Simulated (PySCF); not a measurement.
Species: TeB11H11, charge 0, multiplicity 1, gas phase. Level: ωB97X-D3(BJ)/def2-SVPD // PBE0-D3(BJ)/def2-SVP (PySCF). def2 core potentials replace the inner electrons of Te. The geometry has C5v symmetry (within 0.05 Å) and had no frequency check at the DFT level, so a distortion to lower symmetry isn't ruled out. 1 Ha = 27.2114 eV.

```tsv
state (all at the geometry of the parent)	total energy (Ha)
parent, N electrons	-548.36215
N − 1 electrons	-547.96538
N + 1 electrons	-548.39812
```

The lowest singlet excitation (Tamm–Dancoff, same level and geometry) is 5.81 eV; the HOMO lies at -11.21 eV against the vacuum level. Excitations are Tamm–Dancoff values on a coarser integration grid.

Work out the vertical ionisation energy, the vertical electron affinity and the fundamental gap. How much is the lowest singlet exciton bound, and how far is −ε(HOMO) from the ionisation energy?

IE = E(N − 1) − E(N) = 0.39677 Ha = 10.80 eV. EA = E(N) − E(N + 1) = 0.03597 Ha = 0.98 eV. Both are measured against an electron at rest far away. Fundamental gap IE − EA = 9.82 eV. Exciton binding = fundamental gap − S1 = 9.82 − 5.81 = 4.01 eV for the lone molecule; screening in a film lowers it. IE − (−ε(HOMO)) = 10.80 − 11.21 = -0.41 eV, which is zero for the exact functional.
